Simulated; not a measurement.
Consider the redistribution: `CC(F)[TeH]` + `F[SiH2][AlH][NH][SiH3]` → `[SiH3][NH][AlH][TeH]` + `CC(F)[SiH2]F`.

Isolated molecules relaxed with PBE0-D4/def2-TZVP; ΔE leaves out vibrations. CCSD(T)/CBS is the MP2 limit (def2-TZVPP, def2-QZVPP) plus CCSD(T) − MP2 in def2-TZVPP, frozen cores. DFT in def2-TZVPP. B3LYP here is the variant with VWN-RPA as its local correlation; programs differ in this. Elements past krypton have def2 core potentials. For Te outer-core shells are correlated without core-valence functions, which leaves a few kJ/mol of doubt a bond. One conformer a species, not always the lowest.

`CC(F)[TeH]`:

Z-matrix (Å, degrees):
```
C
C 1 1.499
H 1 1.091 2 110.9
H 1 1.091 2 110.2 3 120.2
H 1 1.095 2 109.6 3 -120.5
F 2 1.378 1 110.0 3 60.7
Te 2 2.183 1 113.9 3 -57.2
H 2 1.091 1 112.6 3 -179.4
H 7 1.659 2 92.3 1 -62.4
```

`F[SiH2][AlH][NH][SiH3]`:

Z-matrix (Å, degrees):
```
Si
Al 1 2.470
F 1 1.614 2 110.2
H 1 1.491 2 113.1 3 -120.0
H 1 1.491 2 112.6 3 118.9
N 2 1.782 1 117.8 3 46.7
H 2 1.587 1 124.9 3 -133.7
Si 6 1.729 2 128.5 1 3.0
H 6 1.013 2 116.6 1 -177.8
H 8 1.489 6 111.6 2 124.1
H 8 1.489 6 112.6 2 -115.0
H 8 1.486 6 107.0 2 4.8
```

`[SiH3][NH][AlH][TeH]`:

Z-matrix (Å, degrees):
```
Si
N 1 1.726
H 1 1.489 2 111.8
H 1 1.485 2 108.1 3 119.7
H 1 1.489 2 112.0 3 -120.5
Al 2 1.781 1 133.8 3 -120.6
H 2 1.014 1 113.3 3 59.5
Te 6 2.527 2 123.0 1 -0.2
H 6 1.579 2 118.4 1 179.9
H 8 1.656 6 91.8 2 -0.0
```

`CC(F)[SiH2]F`:

```xyz
11

C    -1.282   -0.596    0.092
C     0.189   -0.515    0.424
F     0.339   -0.350    1.807
Si    1.108    0.884   -0.452
F     0.291    2.247   -0.267
H    -1.792    0.337    0.339
H    -1.754   -1.410    0.647
H    -1.417   -0.788   -0.976
H     0.682   -1.464    0.167
H     2.459    1.069    0.125
H     1.177    0.587   -1.906
```

```json
{"level": "PBE-D4", "ΔE (kJ/mol)": "-135.4", "difference from CCSD(T)/CBS": "16.1"}
{"level": "r2SCAN-D4", "ΔE (kJ/mol)": "-150.0", "difference from CCSD(T)/CBS": "1.5"}
{"level": "B2PLYP", "ΔE (kJ/mol)": "-151.1", "difference from CCSD(T)/CBS": "0.4"}
{"level": "B3LYP", "ΔE (kJ/mol)": "-145.1", "difference from CCSD(T)/CBS": "6.4"}
{"level": "HF/def2-TZVPP", "ΔE (kJ/mol)": "-166.0", "difference from CCSD(T)/CBS": "-14.5"}
{"level": "HF/def2-QZVPP", "ΔE (kJ/mol)": "-165.4", "difference from CCSD(T)/CBS": "-13.9"}
{"level": "MP2/def2-QZVPP", "ΔE (kJ/mol)": "-160.7", "difference from CCSD(T)/CBS": "-9.2"}
{"level": "SCS-MP2/def2-QZVPP", "ΔE (kJ/mol)": "-155.9", "difference from CCSD(T)/CBS": "-4.4"}
{"level": "MP2/CBS(def2)", "ΔE (kJ/mol)": "-161.8", "difference from CCSD(T)/CBS": "-10.3"}
{"level": "CCSD/CBS(def2)", "ΔE (kJ/mol)": "-154.0", "difference from CCSD(T)/CBS": "-2.5"}
{"level": "CCSD(T)/CBS", "ΔE (kJ/mol)": "-151.5", "difference from CCSD(T)/CBS": "0"}
```

Largest T1 diagnostic among the species: 0.012.

From PBE to PBE0 (25 % exact exchange), in def2-TZVPP and without D4, ΔE moves by −10.9 kJ/mol. In def2-TZVPP, CCSD(T) changes the Hartree–Fock value by +16.5 kJ/mol (the triples alone add +2.6 kJ/mol) and MP2 changes it by +6.2 kJ/mol.

CCSD(T)/CBS has its own doubt, a few kJ/mol and more with outer-core shells, so smaller differences from it don't rank the levels.

Wall-clock times of runs on species here (9 to 12 atoms): PBE-D4/def2-TZVPP single point (4 runs), 2 to 2.8 s each; PBE0-D4/def2-TZVPP single point (4 runs), 2.2 to 3.6 s each; r2SCAN-D4/def2-TZVPP single point (4 runs), 3.1 to 5.5 s each; PBE0-D4/def2-TZVP relaxation (4 runs), 18 to 89 s each; CCSD(T)/def2-TZVPP single point (4 runs), 1.8 to 3.2 min each; PBE0-D4/def2-TZVP vibrational analysis, 2.1 min. They ran on 4 threads of various AMD EPYC, Arm Neoverse and Intel Xeon processors. The hosts were shared with other jobs. The program was a development build.
